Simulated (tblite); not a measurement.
C₃H₁₀N₂O₂Si₂.
SMILES with atom numbers: `[CH2:1]=[N:2][SiH2:3][Si@H:4]([O:5][CH3:6])[C:7]([NH2:8])=[O:9]` (hydrogens: H10, H11 on C1; H12, H13 on Si3; H14 on Si4; H15, H16, H17 on C6; H18, H19 on N8)

Computed geometry: GFN2-xTB, gas phase.

(1) What internal coordinates does the optimisation give?

Results:

(1) 
```csv
bond,length (Å),order
C1=N2,1.250,double
N2–Si3,1.723,single
Si3–Si4,2.311,single
Si4–O5,1.635,single
O5–C6,1.400,single
Si4–C7,1.908,single
C7–N8,1.347,single
C7=O9,1.219,double
C1–H10,1.093,single
C1–H11,1.088,single
Si3–H12,1.470,single
Si3–H13,1.469,single
Si4–H14,1.477,single
"C6–H15, C6–H16, C6–H17",1.091,single
N8–H18,1.004,single
N8–H19,1.009,single
```

Bonds in one row agree within 0.01 Å and their mean is given. Orders are formal, as drawn. A selection of angles:
```csv
angle,degrees
N2–C1–H10,124.7
N2–C1–H11,119.5
H10–C1–H11,115.8
C1–N2–Si3,135.9
N2–Si3–Si4,103.4
N2–Si3–H12,116.7
N2–Si3–H13,99.2
Si4–Si3–H12,113.9
Si4–Si3–H13,114.7
H12–Si3–H13,108.3
Si3–Si4–O5,113.0
Si3–Si4–C7,111.3
Si3–Si4–H14,114.3
O5–Si4–C7,101.3
O5–Si4–H14,108.9
C7–Si4–H14,107.1
Si4–O5–C6,126.6
O5–C6–H15,108.2
O5–C6–H16,110.6
O5–C6–H17,110.2
H15–C6–H16,109.8
Si4–C7–N8,118.3
Si4–C7–O9,119.5
N8–C7–O9,122.2
C7–N8–H18,120.0
C7–N8–H19,120.3
H18–N8–H19,119.5
```

Dihedral angles: C1–N2–Si3–Si4 -113° (anticlinal); N2–Si3–Si4–O5 -49° (synclinal); Si3–Si4–O5–C6 55° (synclinal); Si3–Si4–C7–N8 117° (anticlinal).

Si3 (SiH2 silicon) is distorted tetrahedral (angles from 99.2° to 116.7°). Si4 (oxygen-bound silicon) is distorted tetrahedral (angles from 101.3° to 114.3°). H18 on N8 lies 2.38 Å from O5, 4 bonds away (angle at H 111°; Bondi radii sum to 2.72 Å). The 2 C–O bonds span 1.219 Å (C7=O9, drawn double) to 1.400 Å (O5–C6, drawn single), a spread of 0.181 Å. Of the pairs four or more bonds apart, those above aside, N2···H16 is among the closest relative to their van der Waals radii: 2.51 Å, 91 % of the sum of Bondi's values. N8 (nitrogen bound to a carbonyl carbon) is planar (angles 120.3°, 120.0° and 119.5°, sum 359.8°, 0.03 Å off the plane of its three neighbours). The 2 C–N bonds span 1.250 Å (C1=N2, drawn double) to 1.347 Å (C7–N8, drawn single), a spread of 0.097 Å.

Point group: C1 (no symmetry element, even within 0.4 Å). Its GFN2-xTB frequencies are all real (lowest 24 cm⁻¹). The numbers are those of one conformer (C1–N2–Si3–Si4 -113°, N2–Si3–Si4–O5 -49°, Si3–Si4–O5–C6 55°, Si3–Si4–C7–N8 117°, Si4–C7–N8–H 4° and 179°). 3 starts were optimised and ended at 0.00, 2.49 and 2.87 kcal/mol (GFN2-xTB); the lowest of these is shown.

Wall-clock times with 19 atoms in the input: GFN2-xTB harmonic vibrations run, 1.6 s; GFN2-xTB geometry optimisation, 2 s. They ran on one thread of Arm Neoverse N1. Each time covers all that its run computed. The hosts were shared, so the times are rough.
